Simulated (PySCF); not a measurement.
**How methods differ on the ionisation energy of Cf²⁺**

Cf²⁺ [Rn] 5f10 (high-spin determinant) → Cf³⁺ [Rn] 5f9 (high-spin determinant), as a difference of total energies. All numbers are calculated (PySCF 2.14, scalar relativity by spin-free X2C-1e, in cc-pVDZ-X2C (9s8p6d4f1g, 100 functions)). Correlated levels: valence: [Xe] 4f14 5d10 frozen; valence and next inner shell: [Kr] 4d10 4f14 frozen. The calculations carry no spin-orbit coupling.

| method | ionisation energy (eV) |
| --- | --- |
| UHF | 20.198 |
| LDA | 24.364 |
| PBE | 24.124 |
| PBE0 | 23.482 |
| r2SCAN | 23.831 |
| MP2 (valence) | 23.141 |
| SCS-MP2 (valence) | 22.991 |
| MP2 (valence and next inner shell) | 23.140 |
| SCS-MP2 (valence and next inner shell) | 22.895 |

Q: How much does correlation contribute at MP2 (valence and next inner shell)?

A: 23.140 − (20.198) = 2.942 eV, measured against UHF.

A first-order spin-orbit estimate (lowest level to lowest level, LS coupling) adds 0.151 eV.

Errors of the correlated levels include the incompleteness of this basis and the frozen core.

One determinant can mix LS terms or lose the atom's symmetry, so its energy needn't be that of a pure term.

For comparison: 22.4 ± 0.4 eV (semi-empirical (NIST evaluation); NIST Atomic Spectra Database, ionization energies).
